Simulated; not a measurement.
Computed with an electronic-structure code on PBE0-D4/def2-TZVP structures; ΔE is electronic, products minus reactants. CBS: MP2 limit from def2 TZ/QZ plus the TZ coupled-cluster correction, frozen cores. This one scheme is used for every species. DFT in def2-TZVPP. B3LYP here is the variant with VWN-RPA as its local correlation; programs differ in this. One conformer a species, not always the lowest.

Reaction (formal exchange of groups at a C–C bond): `C=C(C)CS` + `[AlH3]` → `C=[C](C)[AlH2]` + CH₃SH

`C=C(C)CS`:

```xyz
13

C     0.256   -0.767   -1.405
C     0.111    0.041   -0.359
C    -0.757    1.257   -0.387
C     0.835   -0.241    0.919
S    -0.268   -0.673    2.302
H    -0.261   -0.582   -2.340
H     0.898   -1.640   -1.360
H    -0.158    2.160   -0.226
H    -1.276    1.355   -1.340
H    -1.497    1.221    0.417
H     1.573   -1.032    0.787
H     1.359    0.651    1.274
H    -0.815   -1.751    1.719
```

`[AlH3]`:

Z-matrix (Å, degrees):
```
Al
H 1 1.586
H 1 1.586 2 120.0
H 1 1.586 2 120.0 3 -179.9
```

`C=[C](C)[AlH2]`:

Cartesian coordinates in Å:
```
C -0.668 -0.839 1.026
C -0.058 -0.121 0.076
C 0.521 -0.789 -1.137
Al 0.003 1.796 0.412
H -1.095 -0.378 1.913
H -0.769 -1.924 0.961
H 0.068 -0.403 -2.056
H 1.594 -0.591 -1.224
H 0.377 -1.874 -1.117
H -0.669 2.322 1.751
H 0.696 2.801 -0.607
```

CH₃SH:

Cartesian coordinates in Å:
```
C -0.192 -0.201 -0.405
S -0.250 0.572 1.226
H 0.262 0.458 -1.144
H -1.227 -0.383 -0.692
H 0.333 -1.155 -0.377
H 1.074 0.710 1.392
```

```csv
level,ΔE (kJ/mol)
PBE-D4,-26.6
PBE,-30.9
B3LYP,-33.3
HF/def2-TZVPP,-29.8
SCS-MP2/def2-TZVPP,-24.0
CCSD/def2-TZVPP,-25.6
CCSD(T)/def2-TZVPP,-24.8
HF/def2-QZVPP,-30.3
```

Question: What does CCSD(T)/CBS give? (Estimate.)

Answer: The calculation gave: -25.6 kJ/mol. The listed levels differ from it by -1.0, -5.3, -7.7, -4.2, 1.6, 0.0, 0.8, -4.7 kJ/mol.

Largest T1 diagnostic among the species: 0.010.

The D4 term adds +6.7 kJ/mol with B3LYP and +3.9 kJ/mol with PBE0; it sums over pairs of atoms, weighted by their polarisabilities, and B3LYP, whose exchange is more repulsive, gets the larger term. In def2-TZVPP, CCSD(T) changes the Hartree–Fock value by +5.1 kJ/mol (the triples alone add +0.8 kJ/mol) and MP2 changes it by +6.7 kJ/mol.

CCSD(T)/CBS has its own doubt, a few kJ/mol and more with outer-core shells, so smaller differences from it don't rank the levels.

Wall times of runs on species here (4 to 13 atoms): PBE-D4/def2-TZVPP single point (4 runs), 0.4 to 2.9 s each; PBE0-D4/def2-TZVPP single point (4 runs), 0.35 to 3 s each; PBE0-D4/def2-TZVP vibrational analysis (3 runs), 6 s to 2.5 min each; PBE0-D4/def2-TZVP relaxation (4 runs), 1.1 to 25 s each; MP2/def2-QZVPP single point (2 runs), 23 to 24 s each; CCSD(T)/def2-TZVPP single point (4 runs), 0.85 s to 5.1 min each. They ran on 2 to 4 threads of Arm Neoverse V2 or Intel Xeon 6975P-C (where recorded). Some hosts were shared with other jobs. The program was a development build.
